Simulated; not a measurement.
Results of a calculation; reference values are marked as such.
Ionisation of neutral rutherfordium, [Rn] 5f14 6d2 7s2, to Rf+, [Rn] 5f14 6d1 7s2, under several functionals. Dirac Kohn-Sham, spin-unpolarised, spherical densities, finite nucleus; open shells fill j = l - 1/2 first; a radial shooting solver on a logarithmic mesh with Libxc functionals.

| functional | E(Rf) (hartree) | Exc (hartree) | IE (eV) | -e(HOMO) (eV) | <r> HOMO (bohr) | IE error (eV) |
|---|---|---|---|---|---|---|
| LDA (Slater exchange, VWN5 correlation) | -38694.4875 | -587.0432 | 6.274 | 2.617 | 2.684 | +0.254 |
| LDA (Slater exchange, Perdew-Wang correlation) | -38694.4446 | -586.9997 | 6.273 | 2.617 | 2.685 | +0.253 |
| OLYP | -38724.6352 | -617.6570 | 5.782 | 2.189 | 2.720 | -0.238 |
| revPBE | -38713.7360 | -606.4549 | 5.936 | 2.351 | 2.723 | -0.084 |
| PBE | -38713.0196 | -605.7313 | 6.006 | 2.408 | 2.717 | -0.014 |

NIST Atomic Spectra Database: 6.02 eV (theoretical). Closest: PBE. The Delta-SCF values span 0.49 eV, the total energies 30.19 hartree. The highest occupied level is 6d3/2. Spin polarisation and multiplet splitting are left out, so open shells lie too high by an amount that depends on their filling.

Beside tabulated values, note that spin-unpolarised runs miss the spin-polarisation part of the exchange energy of open shells.

Time and hardware: 10 timed runs behind this took 0.19 to 0.22 s of wall time each (median 0.21 s), on one thread (processor not recorded).
